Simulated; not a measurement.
Problem. These are the eigenvalues of the occupied orbitals of an atom or ion with whole-number occupations (hartree). All-electron calculation, scalar-relativistic Kohn-Sham, PBE, spin-unpolarised, spherical densities, finite nucleus; Fermi nuclear charge, rms radius of each element as measured or else 0.836 A^(1/3) + 0.57 fm. Program: a radial shooting solver on a logarithmic mesh with Libxc functionals.

| orbital | eigenvalue |
|---|---|
| 1s | -3523.397 |
| 2s | -639.4023 |
| 2p | -544.1570 |
| 3s | -156.5483 |
| 3p | -129.5108 |
| 3d | -103.1322 |
| 4s | -37.41015 |
| 4p | -28.55101 |
| 4d | -18.66756 |
| 4f | -7.85552 |
| 5s | -7.55213 |
| 5p | -4.99727 |
| 5d | -2.15584 |
| 6s | -1.36753 |
| 6p | -0.84805 |

Which element is it, and in what charge state? The configuration may be excited.

Solution. Z = 85, astatine, charge +2: At2+ in [Hg] 6p3. The list shows which subshells hold electrons but not how many an open one holds; the 1s level, -3523.4 hartree, gives Z - s = 83.9 by -(Z - s)^2/2, which with screening and relativity narrows Z to a few neighbours, and the depths of the outer levels then fix element, charge and occupations together.

The run behind this took 0.22 s (wall time) on one thread (processor not recorded).
